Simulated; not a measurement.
Input (RPA@PBE/def2-QZVPP):
A basis named .json is the Basis Set Exchange file of that set.

Input:
```yaml
crystal:
  periodic: [false, false, false]
  atoms:
    - {symbol: W, position_ang: [0.00000000, 0.00000000, 0.00000000]}
    - {symbol: F, position_ang: [0.00000000, 0.00000000, 1.83133360]}
    - {symbol: F, position_ang: [-0.00000000, -0.00000000, -1.83133360]}
basis:
  gaussian:
    orbitals: def2-QZVPP.json
hamiltonian:
  xc: pbe
magnetization: {spin_polarized: true, initial_magnetization: 2}
correlation: {method: rpa, electrons: outside_noble_gas}
```

Output:

```
Functional definition: PBE
integrals: 0.33 GiB planned
1230 factors; integrals over basis functions are off by at most 1.2e-3 eV
mean field: 0.84 GiB planned
mean field evaluation 1: about -7255.7552 eV, gradient 3.3e1 eV
mean field evaluation 2: about -7255.7561 eV, gradient 3.3e1 eV
mean field evaluation 4: about -7258.2211 eV, gradient 9.7e0 eV
mean field evaluation 8: about -7258.7016 eV, gradient 5.5e-2 eV
mean field evaluation 16: about -7258.7016 eV, gradient 2.6e-4 eV
mean field evaluation 32: about -7258.6985 eV, gradient 2.2e-1 eV
mean field evaluation 64: about -7257.9872 eV, gradient 7.8e-1 eV
mean field evaluation 96: about -7257.3671 eV, gradient 9.8e-1 eV
mean field evaluation 128: about -7258.7004 eV, gradient 1.0e-1 eV
mean field evaluation 160: about -7257.0715 eV, gradient 6.1e-1 eV
mean field evaluation 192: about -7258.7012 eV, gradient 9.2e-2 eV
mean field -7258.70164835 eV, -266.7523654522 hartree, gradient 4.7e-6 eV, S^2 2.011389; 16 other end points of the search recorded, 0 dependent functions left out
6 core orbitals not correlated
reference -7220.84497735 eV, -265.3611584532 hartree; 11, 9 occupied and 178, 180 virtual orbitals, 1230 factors
Total energy: -7251.29692411 eV, -266.4802468553 hartree
```

The spin state was set by rule; other spins were not relaxed.
